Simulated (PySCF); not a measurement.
A PySCF script (with the pyscf-properties extension) for the NMR shieldings of `[S@@](OC)(=O)C[S@@+](C)[GaH3-]`, C3H11GaO2S2, on a GFN2-xTB geometry:

```python
import basis_set_exchange as bse
import numpy as np
from pyscf import gto, dft
from pyscf.prop import nmr

atoms = """
C     2.496672    1.167709    0.376199
O     1.437271    0.393872   -0.149237
S     1.744505   -1.251309   -0.300977
O     2.398656   -1.705934    0.901121
C    -0.050986   -1.638501   -0.023268
S    -1.025522   -0.753489   -1.268482
C    -2.664785   -0.890918   -0.504780
Ga   -0.685745    1.591549   -0.365593
H     3.229181    1.399811   -0.400564
H     2.047830    2.090258    0.749958
H     2.975949    0.627900    1.196718
H    -0.192801   -2.712277   -0.132697
H    -0.301510   -1.301034    0.982683
H    -2.687202   -0.312840    0.420984
H    -2.884152   -1.939681   -0.328662
H    -3.373563   -0.471964   -1.214326
H    -2.157648    1.969673   -0.775876
H     0.329392    2.468790   -1.118752
H    -0.645346    1.277636    1.160383
"""
names = dict.fromkeys(["C", "O", "S", "Ga", "H"], "pcSseg-1")
basis = {el: gto.basis.parse(bse.get_basis(n, elements=[el], fmt="nwchem")) for el, n in names.items()}
mol = gto.M(atom=atoms, basis=basis, charge=0, verbose=0)
mf = dft.RKS(mol, xc="PBE0")
mf.grids.level = 2
mf.grids.alignment = dft.numint.BLKSIZE   # the property module wants whole blocks of grid points
mf.conv_tol = 1e-9
mf.kernel()

calc = nmr.RKS(mf)   # GIAO
C = mf.mo_coeff
Co = C[:, mf.mo_occ > 0]
resp = mf.gen_response(singlet=True, hermi=2)
def vind(x):   # induced exchange potential for any number of trial vectors
    d = np.einsum("pi,xij,qj->xpq", C, 2 * x.reshape(-1, C.shape[1], Co.shape[1]), Co, optimize=True)
    return np.einsum("xpq,pi,qj->xij", resp(d - d.transpose(0, 2, 1)), C, Co, optimize=True).ravel()
mo1, _ = nmr.rhf.solve_mo1(calc, with_cphf=vind)
sigma = calc.kernel(mo1)
for i, s in enumerate(sigma):   # ppm
    print("%2d %-2s %9.2f" % (i, mol.atom_pure_symbol(i), np.trace(s) / 3))
```

Q: What does it print?

A: 
```
 0 C     141.93
 1 O     194.50
 2 S      20.84
 3 O     138.97
 4 C     115.67
 5 S     588.99
 6 C     159.28
 7 Ga   1447.20
 8 H      28.73
 9 H      27.41
10 H      27.85
11 H      27.84
12 H      28.21
13 H      28.88
14 H      29.56
15 H      29.19
16 H      27.17
17 H      27.00
18 H      27.05
```

These numbers come from an equivalent density-fitted implementation of the same equations, which agrees with the script to about 0.01 ppm for H and up to a few tenths of a ppm for heavy atoms, so last digits may differ.

Relativistic effects, spin–orbit coupling among them, are left out; they matter for Ga and for the light atoms bonded to it.

Size and cost of the density-fitted run: 229 basis functions, 100 s wall time on 1 thread of an Arm Neoverse N1, shared host; peak memory 1 GiB.
